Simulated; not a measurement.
Harmonic frequencies (cm⁻¹) at PBE0-D4/def2-TZVP from the program: 172, 263, 367, 561, 711, 831, 874, 922, 960, 2238, 2281, 3916.

Each molecule was computed in one conformer, which needn't be the lowest.

(1) Which molecule is it?
A. `N#C[O][InH][F]`
B. `CC1SS1`
C. `O[SiH2]I`
D. `[AsH2][InH2]`

Results:

(1) C.

Wall times of runs on species here: PBE0-D4/def2-TZVP vibrational analysis (4 runs), 79 s to 2.2 min each. They ran on 2 threads of various AMD EPYC and Arm Neoverse processors. Shared hosts; development build.
